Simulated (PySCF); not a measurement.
# At: excitation energy

At [Xe] 4f14 5d10 6s2 6p5 (2P) → At [Xe] 4f14 5d10 6s2 6p4 6d1 (high-spin determinant), as a difference of total energies. Computed with PySCF 2.14 in aug-cc-pwCVTZ-DK3, with scalar relativity by spin-free X2C-1e. Correlated levels: valence: [Xe] 4f14 5d10 frozen; valence and next inner shell: [Kr] 4d10 4f14 frozen. The calculations carry no spin-orbit coupling.

```
                                method  excitation energy (eV)
                                   UHF                   7.680
                                   LDA                   8.236
                                   PBE                   7.928
                                  PBE0                   8.046
                                r2SCAN                   8.069
                         MP2 (valence)                   8.172
                     SCS-MP2 (valence)                   8.275
    MP2 (valence and next inner shell)                   8.399
SCS-MP2 (valence and next inner shell)                   8.427
```

Q: How much does correlation contribute at MP2 (valence and next inner shell)?

A: 8.399 − (7.680) = 0.719 eV, measured against UHF.

Spin-orbit coupling is strong in these open shells (close to jj coupling). The scalar numbers leave it out and a first-order estimate fails, so it can dominate the gap to the real levels.

The promoted electron is Rydberg-like, and one or two diffuse shells describe it only roughly, which tends to raise the upper state.

In the upper state the promoted electron has a positive orbital energy at LDA, PBE, r2SCAN, so the basis confines it.

One determinant can mix LS terms or lose the atom's symmetry, so its energy needn't be that of a pure term.
